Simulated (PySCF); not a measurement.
Compound: Pt(allyl)Me(PH3), C4H11PPt (singlet state).
Geometry (PBE0-D3(BJ)/def2-SVP, Å), atoms numbered from 1 in this order:
```xyz
17
C4H11PPt angstrom
Pt     0.0471   -0.0321   -0.0681
C      1.3330    0.0661    1.6342
C      0.0107   -0.2572    2.0763
C     -1.0767    0.5874    1.8138
H      1.6796    1.1056    1.6798
H      2.1172   -0.6847    1.7619
H     -0.1935   -1.2845    2.4016
H     -0.9463    1.6738    1.7713
H     -2.0861    0.2359    2.0415
C      1.4965   -0.3545   -1.5241
H      1.5941    0.5403   -2.1653
H      1.2371   -1.2033   -2.1810
H      2.4843   -0.5599   -1.0851
P     -1.5592    0.0309   -1.6551
H     -2.5770   -0.9608   -1.6538
H     -1.1867   -0.0731   -3.0237
H     -2.4027    1.1696   -1.7641
```

Level of theory: PBE0-D3(BJ)/def2-SVP geometry optimisation, gas phase, def2 core potentials past Kr (PySCF).

Question: Which atoms are bound to Pt1, and at what distances?

Answer: 5 atoms: C10 2.080 Å, C2 2.136 Å, C3 2.157 Å, P14 2.259 Å, C4 2.278 Å. The nearest atom not counted as bound is H5, at 2.65 Å.

Question: List the angles at Pt1.

Answer: 
| angle | degrees | distance of the outer atoms (Å) |
| --- | --- | --- |
| C2–Pt1–P14 | 170.7 | 4.38 |
| C4–Pt1–C10 | 164.7 | 4.32 |
| C3–Pt1–C10 | 133.8 | 3.90 |
| C3–Pt1–P14 | 133.6 | 4.06 |
| C4–Pt1–P14 | 102.8 | 3.55 |
| C2–Pt1–C10 | 98.4 | 3.19 |
| C10–Pt1–P14 | 90.5 | 3.08 |
| C2–Pt1–C4 | 68.0 | 2.47 |
| C2–Pt1–C3 | 39.0 | 1.43 |
| C3–Pt1–C4 | 36.7 | 1.40 |

Question: Describe the arrangement about Pt1 in numbers.

Answer: τ5 = (β − α)/60° = 0.10 from the two widest angles, 170.7° and 164.7° (0 for a square pyramid, 1 for a trigonal bipyramid). Some of the bound atoms are bonded to each other. The Pt–C distances aren't all alike: 2.080 to 2.278 Å.

Question: What are the other bond lengths?

Answer: C2–C3 1.431 Å; C2–H5 and 3 like bonds 1.094 Å; C3–C4 1.402 Å; C3–H7 1.097 Å; C10–H11, C10–H12, C10–H13 1.103 Å; P14–H15, P14–H16, P14–H17 1.422 Å.

Question: Give some angles away from the centre.

Answer: Pt1–C2–C3 71.3°, Pt1–C3–C2 69.7°, Pt1–C3–C4 76.3°, C2–C3–C4 121.5°, Pt1–C4–C3 66.9°.

Question: What are the rotational constants (commonest isotopes, rigid rotor)?

Answer: A = 3045, B = 1586, C = 1102 MHz: an asymmetric top.

Point group: C1 (no symmetry element, even within 0.4 Å). Charge 0, singlet. PBE0-D3(BJ)/def2-SVP frequencies: not computed here.

Hardware: one thread, Arm Neoverse V1 (aarch64), shared host with 32 logical CPUs at a one-minute load of 21. Cost: 2.4 min of wall time, 0.67 GiB resident at most. That covers the optimisation of the geometry.
